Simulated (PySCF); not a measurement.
Geometry (Å), atoms numbered from 1 in this order:
```xyz
27

Si   -1.468   -0.055   -1.479
N    -1.376   -0.035    0.606
C    -0.617    0.838    1.279
C    -0.588    0.878    2.666
C    -1.388   -0.010    3.379
C    -2.186   -0.906    2.673
C    -2.150   -0.892    1.285
H    -0.045    1.540    0.671
H     0.049    1.606    3.169
H    -1.396    0.001    4.471
H    -2.838   -1.616    3.183
H    -2.749   -1.572    0.678
Cl   -1.312   -0.077   -3.608
N     0.616    0.004   -1.362
C     1.310   -0.815   -0.563
C     2.697   -0.802   -0.517
C     3.388    0.081   -1.342
C     2.660    0.919   -2.182
C     1.274    0.855   -2.161
H     0.721   -1.517    0.028
H     3.218   -1.486    0.153
H     4.480    0.110   -1.336
H     3.153    1.622   -2.854
H     0.651    1.489   -2.793
Cl   -3.598   -0.108   -1.346
Cl   -1.393    2.131   -1.356
Cl   -1.266   -2.232   -1.321
```

Geometry: PBE0-D3(BJ)/def2-SVP; GIAO absolute shieldings from PySCF 2.14.0 with density-fitted response routines, gas phase, non-relativistic, averaged over equivalent atoms.

At PBE0/pcSseg-1 (374 basis functions):
```tsv
atoms	σ (ppm)
Si1	479.3
N2/N14	-47.3
C3/C7/C15/C19	27.1
C5/C17	38.3
C4/C6/C16/C18	57.6
H8/H12/H20/H24	21.75
H10/H22	23.45
H9/H11/H21/H23	24.00
Cl13/Cl25	647.7
Cl26/Cl27	682.8
```

Problem. What do these become at wB97X-D/pcSseg-1?

Solution. 
```tsv
atoms	σ at wB97X-D/pcSseg-1	change
Si1	482.3	+3.0
N2/N14	-47.6	-0.3
C3/C7/C15/C19	25.3	-1.8
C5/C17	36.2	-2.1
C4/C6/C16/C18	57.1	-0.5
H8/H12/H20/H24	21.86	+0.11
H10/H22	23.48	+0.03
H9/H11/H21/H23	24.10	+0.10
Cl13/Cl25	663.1	+15.4
Cl26/Cl27	698.1	+15.3
```

The largest change is at Cl13/Cl25 (chlorine bonded to Si). Cost: 374 basis functions. The order of the carbon signals is the same at both levels.

The averaged H atoms aren't alike in the static structure (σ from 21 to 23 ppm); the average presumes fast exchange among these sites.

Wall-clock times with 27 atoms in the input: PBE0/pcSseg-1 NMR shielding, 3.7 min; wB97X-D/pcSseg-1 NMR shielding, 3.8 min. They ran on 2 threads of Intel Xeon Platinum 8488C. This isn't a like-for-like benchmark. The hosts were shared with other jobs, which can slow a run.
